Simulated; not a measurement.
Results of a calculation; reference values are marked as such.
Correlation energies from several functionals, in hartree. Species: Ca+ [Ar] 4s1; Sr [Kr] 5s2; I2+ [Kr] 4d10 5s2 5p3; In46+ [He] 2s1; Be2+ [He]. Level of theory: non-relativistic Kohn-Sham, PBE, spin-polarised, spherical densities, point nucleus (a radial shooting solver on a logarithmic mesh with Libxc functionals). Every spin shell is full or empty, so the densities are truly spherical. Functionals are evaluated on that one density, not self-consistently.

[
 {"functional": "PW92", "Ca+": "-1.5363", "Sr": "-3.4411", "I2+": "-4.9535", "In46+": "-0.36334", "Be2+": "-0.15007"},
 {"functional": "VWN5", "Ca+": "-1.5435", "Sr": "-3.4562", "I2+": "-4.9755", "In46+": "-0.36402", "Be2+": "-0.15086"},
 {"functional": "PBEsol", "Ca+": "-0.87109", "Sr": "-2.1136", "I2+": "-3.1253", "In46+": "-0.077979", "Be2+": "-0.058148"},
 {"functional": "LYP", "Ca+": "-0.80439", "Sr": "-1.8350", "I2+": "-2.6051", "In46+": "-0.095138", "Be2+": "-0.049242"},
 {"functional": "P86", "Ca+": "-0.85628", "Sr": "-2.1122", "I2+": "-3.1331", "In46+": "-0.26765", "Be2+": "-0.048037"},
 {"functional": "OP (B88)", "Ca+": "-0.77471", "Sr": "-1.7662", "I2+": "-2.5263", "In46+": "-0.091225", "Be2+": "-0.065754"},
 {"functional": "SCAN", "Ca+": "-0.74331", "Sr": "-1.8560", "I2+": "-2.7580", "In46+": "-0.063045", "Be2+": "-0.041501"},
 {"functional": "r2SCAN", "Ca+": "-0.75062", "Sr": "-1.8716", "I2+": "-2.7756", "In46+": "-0.063189", "Be2+": "-0.041501"},
 {"functional": "B95", "Ca+": "-0.88750", "Sr": "-2.2314", "I2+": "-3.3841", "In46+": "-0.12893", "Be2+": "-0.055712"},
 {"functional": "Tao-Mo", "Ca+": "-0.69433", "Sr": "-1.7687", "I2+": "-2.6702", "In46+": "-0.041711", "Be2+": "-0.031628"}
]

Timing: 5 timed runs behind this took 0.06 to 0.22 s of wall time each (median 0.13 s), on one thread of Arm Neoverse V2. The hosts were shared, so the times are rough.
